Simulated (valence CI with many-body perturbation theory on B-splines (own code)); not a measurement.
## E1 line list for Ac57+

Level of theory: configuration interaction combined with many-body perturbation theory (CI+MBPT): four valence electrons over a frozen Dirac-Fock core [Ar] 3d10, radial functions for each j: 11 s, 11 p, 9 d, 7 f, 5 g, 2 h, 1 i, with the one-electron correlation potential Σ1 (screened to all orders), the two-electron term Σ2, the three-electron term Σ3, Breit, model QED; selected single and double excitations, second order for the rest (own B-spline code, finite nucleus).

No measured spectrum was set against this ion. As an estimate, large intervals hold to a few tenths of a per cent, small ones and those within an open d or f shell to about a per cent.

Lines 1 to 50 of 257 in falling wavelength, among levels below 962.04 eV, chosen from the strongest by gf and those to the six lowest levels. Wavelengths and rates use the calculated energies. Electric multipoles are in the length gauge, E1 and E2 with the static RPA response of the core. Weak lines are less certain than strong ones. Lines between different terms over intervals too small for the method are left out, as are lines whose strength nearly cancels. The highest levels of a list are the least certain.

Levels are named by their leading jj configuration (3d3/2^4 stands for four electrons in 3d with j = 3/2), which in mixed levels can hold well under half, so a name can repeat and another be missing. Letters in brackets count levels of one name in rising energy.

| λ vac (nm) | Upper | Lower | A (s⁻¹) | S (a.u.) with core polarisation | S without |
| --- | --- | --- | --- | --- | --- |
| 21.71 | (4s^2 4p3/2^2) J=2 | (4s^2 4p1/2 4d3/2) J=2 | 7.91e+05 | 2.00e-05 | 2.13e-05 |
| 11.54 | (4s^2 4p3/2^2) J=2 | (4s 4p1/2^2 4p3/2) J=1 | 8.12e+07 | 3.08e-04 | 3.24e-04 |
| 11.17 | (4s 4p1/2 4p3/2 4d3/2) J=3 [a] | (4s^2 4p3/2 4d3/2) J=2 | 7.52e+09 | 3.62e-02 | 3.83e-02 |
| 10.53 | (4s 4p1/2 4p3/2 4d5/2) J=4 [a] | (4s^2 4p3/2 4d5/2) J=4 | 5.29e+09 | 2.74e-02 | 2.89e-02 |
| 10.38 | (4s^2 4p3/2^2) J=0 | (4s 4p1/2^2 4p3/2) J=1 | 1.71e+08 | 9.44e-05 | 9.93e-05 |
| 10.37 | (4s 4p1/2^2 4d3/2) J=2 | (4s^2 4p1/2 4d3/2) J=1 | 1.64e+10 | 4.51e-02 | 4.76e-02 |
| 10.36 | (4s 4p1/2 4p3/2 4d3/2) J=4 | (4s^2 4p3/2 4d3/2) J=3 | 1.82e+10 | 8.98e-02 | 9.49e-02 |
| 9.875 | (4s 4p1/2 4p3/2 4d5/2) J=4 [b] | (4s^2 4p3/2 4d5/2) J=3 | 8.62e+09 | 3.69e-02 | 3.90e-02 |
| 9.813 | (4s^2 4p3/2^2) J=2 | (4s 4p1/2^2 4p3/2) J=2 | 8.75e+07 | 2.04e-04 | 2.14e-04 |
| 9.458 | (4s 4p1/2 4p3/2 4d3/2) J=2 [b] | (4s^2 4p3/2 4d3/2) J=2 | 1.99e+10 | 4.16e-02 | 4.39e-02 |
| 9.451 | (4s 4p1/2 4p3/2 4d5/2) J=5 | (4s^2 4p3/2 4d5/2) J=4 | 2.69e+10 | 1.23e-01 | 1.30e-01 |
| 9.382 | (4s 4p1/2^2 4p3/2) J=2 | (4s^2 4p1/2 4p3/2) J=2 | 2.14e+10 | 4.36e-02 | 4.61e-02 |
| 9.348 | (4s 4p1/2 4p3/2 4d5/2) J=3 [a] | (4s^2 4p3/2 4d5/2) J=2 | 1.39e+10 | 3.91e-02 | 4.13e-02 |
| 9.332 | (4s 4p1/2^2 4f5/2) J=2 | (4s^2 4p1/2 4f5/2) J=2 | 1.16e+10 | 2.33e-02 | 2.46e-02 |
| 9.274 | (4s 4p1/2 4p3/2 4d3/2) J=1 [b] | (4s^2 4p3/2 4d3/2) J=0 | 1.85e+10 | 2.19e-02 | 2.31e-02 |
| 9.265 | (4s 4p1/2 4p3/2 4d5/2) J=4 [c] | (4s^2 4p3/2 4d5/2) J=3 | 1.85e+10 | 6.53e-02 | 6.89e-02 |
| 9.241 | (4s 4p1/2^2 4f5/2) J=3 | (4s^2 4p1/2 4f5/2) J=2 | 3.31e+10 | 9.02e-02 | 9.51e-02 |
| 9.238 | (4s 4p1/2 4p3/2^2) J=3 | (4s^2 4p3/2^2) J=2 | 2.54e+10 | 6.93e-02 | 7.32e-02 |
| 9.214 | (4s 4p1/2^2 4d5/2) J=3 | (4s^2 4p1/2 4d5/2) J=3 | 2.27e+10 | 6.14e-02 | 6.48e-02 |
| 9.200 | (4s 4p1/2 4p3/2 4d3/2) J=2 [c] | (4s^2 4p3/2 4d3/2) J=1 | 1.52e+10 | 2.93e-02 | 3.09e-02 |
| 9.199 | (4p1/2^2 4p3/2^2) J=2 | (4s 4p1/2 4p3/2^2) J=1 [b] | 1.05e+10 | 2.02e-02 | 2.14e-02 |
| 9.158 | (4s 4p1/2 4p3/2 4d3/2) J=3 [b] | (4s^2 4p3/2 4d3/2) J=2 | 1.03e+10 | 2.74e-02 | 2.89e-02 |
| 9.130 | (4s 4p1/2^2 4d5/2) J=3 | (4s^2 4p1/2 4d5/2) J=2 | 3.18e+10 | 8.37e-02 | 8.82e-02 |
| 9.071 | (4p1/2^2 4p3/2^2) J=2 | (4s 4p1/2 4p3/2^2) J=2 [b] | 2.32e+10 | 4.28e-02 | 4.52e-02 |
| 9.065 | (4s 4p1/2 4p3/2 4d3/2) J=1 [c] | (4s^2 4p3/2 4d3/2) J=1 | 3.12e+10 | 3.44e-02 | 3.63e-02 |
| 9.024 | (4s 4p1/2^2 4f7/2) J=4 | (4s^2 4p1/2 4f7/2) J=4 | 2.59e+10 | 8.47e-02 | 8.93e-02 |
| 9.006 | (4s 4p1/2^2 4p3/2) J=2 | (4s^2 4p1/2 4p3/2) J=1 | 2.45e+10 | 4.41e-02 | 4.66e-02 |
| 9.004 | (4s 4p1/2^2 4f7/2) J=4 | (4s^2 4p1/2 4f7/2) J=3 | 4.32e+10 | 1.40e-01 | 1.47e-01 |
| 8.992 | (4s 4p1/2 4p3/2 4d3/2) J=3 [c] | (4s^2 4p3/2 4d3/2) J=3 | 3.00e+10 | 7.54e-02 | 7.96e-02 |
| 8.960 | (4s 4p1/2 4p3/2 4d5/2) J=3 [b] | (4s^2 4p3/2 4d5/2) J=2 | 1.60e+10 | 3.98e-02 | 4.20e-02 |
| 8.946 | (4s 4p1/2 4p3/2 4d5/2) J=1 [c] | (4s^2 4p3/2 4d5/2) J=1 | 2.84e+10 | 3.02e-02 | 3.18e-02 |
| 8.920 | (4s 4p1/2 4p3/2 4d5/2) J=1 [a] | (4s^2 4p3/2 4d5/2) J=2 | 2.10e+10 | 2.21e-02 | 2.33e-02 |
| 8.904 | (4s 4p1/2^2 4d3/2) J=1 | (4s^2 4p1/2 4d3/2) J=2 | 4.98e+10 | 5.20e-02 | 5.49e-02 |
| 8.873 | (4s 4p1/2 4p3/2^2) J=1 [a] | (4s^2 4p3/2^2) J=0 | 2.12e+10 | 2.20e-02 | 2.32e-02 |
| 8.843 | (4s 4p1/2 4p3/2 4d5/2) J=2 [c] | (4s^2 4p3/2 4d5/2) J=1 | 3.35e+10 | 5.72e-02 | 6.04e-02 |
| 8.803 | (4s 4p1/2^2 4f5/2) J=2 | (4s^2 4p1/2 4f5/2) J=3 | 5.06e+10 | 8.51e-02 | 8.97e-02 |
| 8.740 | (4s 4p1/2^2 4f7/2) J=3 | (4s^2 4p1/2 4f7/2) J=4 | 5.03e+10 | 1.16e-01 | 1.22e-01 |
| 8.725 | (4s 4p1/2 4p3/2 4d5/2) J=2 [b] | (4s^2 4p3/2 4d5/2) J=2 | 2.80e+10 | 4.60e-02 | 4.85e-02 |
| 8.722 | (4s 4p1/2^2 4f5/2) J=3 | (4s^2 4p1/2 4f5/2) J=3 | 3.07e+10 | 7.03e-02 | 7.41e-02 |
| 8.722 | (4s 4p1/2^2 4f7/2) J=3 | (4s^2 4p1/2 4f7/2) J=3 | 1.61e+10 | 3.70e-02 | 3.90e-02 |
| 8.589 | (4s 4p1/2^2 4d3/2) J=2 | (4s^2 4p1/2 4d3/2) J=2 | 3.57e+10 | 5.58e-02 | 5.88e-02 |
| 8.549 | (4s 4p1/2^2 4d5/2) J=2 | (4s^2 4p1/2 4d5/2) J=3 | 5.49e+10 | 8.47e-02 | 8.93e-02 |
| 8.484 | (4s 4p1/2 4p3/2 4d5/2) J=3 [d] | (4s^2 4p3/2 4d5/2) J=3 | 3.25e+10 | 6.87e-02 | 7.24e-02 |
| 8.476 | (4s 4p1/2^2 4d5/2) J=2 | (4s^2 4p1/2 4d5/2) J=2 | 1.50e+10 | 2.25e-02 | 2.37e-02 |
| 8.362 | (4s 4p1/2 4p3/2 4d5/2) J=4 [b] | (4s^2 4p3/2 4d5/2) J=4 | 1.77e+10 | 4.61e-02 | 4.86e-02 |
| 8.332 | (4s 4p1/2 4p3/2 4d5/2) J=2 [d] | (4s^2 4p3/2 4d5/2) J=3 | 4.36e+10 | 6.23e-02 | 6.57e-02 |
| 8.316 | (4p1/2^2 4p3/2^2) J=0 | (4s 4p1/2 4p3/2^2) J=1 [a] | 8.81e+10 | 2.50e-02 | 2.64e-02 |
| 8.209 | (4s 4p1/2^2 4p3/2) J=1 | (4s^2 4p1/2 4p3/2) J=2 | 6.95e+10 | 5.69e-02 | 6.00e-02 |
| 8.173 | (4s 4p1/2 4p3/2^2) J=1 [a] | (4s^2 4p3/2^2) J=2 | 2.39e+10 | 1.93e-02 | 2.04e-02 |
| 8.074 | (4s 4p1/2 4p3/2^2) J=2 [b] | (4s^2 4p3/2^2) J=2 | 4.05e+10 | 5.26e-02 | 5.55e-02 |

Cost: the calculation behind this took 3.9 min of wall time on one thread of Arm Neoverse V1. The host was shared, so the time is rough.
